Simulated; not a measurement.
Reactions of C3H9BO, SMILES `CCB(C)O`.

Gas-phase electronic energies from the program, PBE0-D4/def2-TZVP geometries. CCSD(T)/CBS adds triple-zeta CCSD(T) − MP2 to the extrapolated MP2 energy (def2 sets, frozen cores). This one scheme is used for every species. Functionals use def2-TZVPP. Elements past krypton have def2 core potentials. For I, Sb, Sn outer-core shells are correlated without core-valence functions, which leaves a few kJ/mol of doubt a bond. Each species was taken in one conformer, which may not be the lowest.

```csv
reaction,PBE-D4 (eV),B2PLYP (eV)
`CCB(C)O` + `[SiH3][SiH2]I` → `CB(O)[SiH2][SiH3]` + `CCI`,1.34,1.46
`CCB(C)O` + `C[NH][SnH2][OH]` → `C[N](C)[SnH2][OH]` + `CCBO`,0.85,0.85
`CCB(C)O` + `BB` → `CBO` + `BBCC`,0.00,0.00
`CCB(C)O` + `[NH2][SbH2]` → `CC[NH][SbH2]` + `CBO`,0.68,0.65
`CCB(C)O` + `OBNCO` → `CCB(O)O` + `CBNCO`,-0.23,-0.25
`CCB(C)O` + `CBNC` → `CBN(C)C` + `CB(C)O`,0.18,0.19
`CCB(C)O` → `CBCOC`,2.74,2.78
`CCB(C)O` + `[SiH3]CBS` → `CB(O)[SiH3]` + `CCCBS`,0.73,0.84
`CCB(C)O` + `FC(F)(F)S` → `CSC(F)(F)F` + `CB(C)O`,-0.14,-0.13
`CCB(C)O` + `B[SiH2]OBF` → `BB(C)CC` + `O[SiH2]OBF`,0.32,0.25
```

Question: Give the CCSD(T)/CBS values in the same order. (An estimate is asked.)

Answer: the program gave: 1.47, 0.84, 0.03, 0.67, -0.25, 0.19, 2.85, 0.83, -0.11, 0.25 eV.

Largest T1 diagnostic: 0.014, for `CB(O)[SiH2][SiH3]`.

Wall-clock times of runs on species here: CCSD(T)/def2-TZVPP single point (27 runs), 2.3 s to 16 min each. They ran on 2 to 4 threads of various AMD EPYC, Arm Neoverse and Intel Xeon processors (where recorded), plus one NVIDIA H100 GPU for 3 of the runs. Some shared hosts and GPUs; development build.
